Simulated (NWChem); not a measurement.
```json
[
 {"": "A", "SMILES": "[SiH3][GeH3]", "formula": "GeSiH6", "geometry optimised at": "PBE0/def2-SVP"},
 {"": "B", "SMILES": "C=CB(F)F", "formula": "C2H3BF2", "geometry optimised at": "PBE0/def2-SVP"},
 {"": "C", "SMILES": "[CH3][Ti]([CH3])=[O]", "formula": "C2H6OTi", "geometry optimised at": "PBE0/def2-SVP"},
 {"": "D", "SMILES": "[SnH3][GeH3]", "formula": "SnGeH6", "geometry optimised at": "PBE0/def2-SVP"}
]
```

Rank by vertical ionisation energy (ΔSCF), lowest first, as NWChem gives it at PBE/def2-SVP; def2 core potentials past Kr. Flexible species stand in one conformer each, which need not be the lowest.

C (9.02 eV), D (9.75 eV), A (10.27 eV), B (11.04 eV)
